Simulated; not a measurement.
Species: H2SiOF, charge 0, doublet. H2SiOF (SMILES [O][SiH2]F, doublet).
B3LYP-D3(BJ)/def2-TZVP minimum from the program:
```xyz
5

Si     0.0834    -0.3803     0.0945
F      0.8996     0.5538    -0.9076
O     -1.2255     0.3254     0.7896
H     -0.4436    -1.5230    -0.6819
H      0.9839    -0.7397     1.2108
```
Charge 0, spin multiplicity 2.

Property: atomisation energy (electronic, to ground-state atoms), in kJ/mol. Open shells are spin-unrestricted; no spin-orbit coupling. CBS(X,Y): correlation extrapolated as X^-3, Hartree-Fock from the larger set. A bracket is a step between two methods taken in the basis named. The functionals are non-relativistic, so their misses hold any scalar relativity. '+ core + X2C': CCSD(T) terms for core correlation (cc-pwCVTZ, 1s frozen past Ne) and scalar relativity (cc-pVTZ-DK). Where a partner has so few electrons that a lower coupled-cluster level is exact, that level stands in.

CCSD(T)/CBS(cc-pV(T+d)Z,cc-pV(Q+d)Z) + [CCSDT(Q) - CCSD(T)]/cc-pV(D+d)Z + core + X2C gives 1678.3 kJ/mol.

Question: How far off this value is PBE/def2-TZVPD, in which direction, and which of these levels come nearer: r2SCAN/def2-TZVPD, B3LYP/def2-TZVPD, PBE0/def2-TZVPD, CCSD(T)/CBS(cc-pV(T+d)Z,cc-pV(Q+d)Z) + core + X2C?

Answer: PBE gives 1681.0 kJ/mol, 2.7 kJ/mol above it. Differences of the others: r2SCAN/def2-TZVPD 4.3; B3LYP/def2-TZVPD -19.8; PBE0/def2-TZVPD -43.6; CCSD(T)/CBS(cc-pV(T+d)Z,cc-pV(Q+d)Z) + core + X2C -2.6 kJ/mol. None is clearly nearer than PBE: CCSD(T)/CBS(cc-pV(T+d)Z,cc-pV(Q+d)Z) + core + X2C ties with it in size (2.6 against 2.7 kJ/mol, too close to rank with these basis sets) but lies on the other side, and the other functionals are further off.
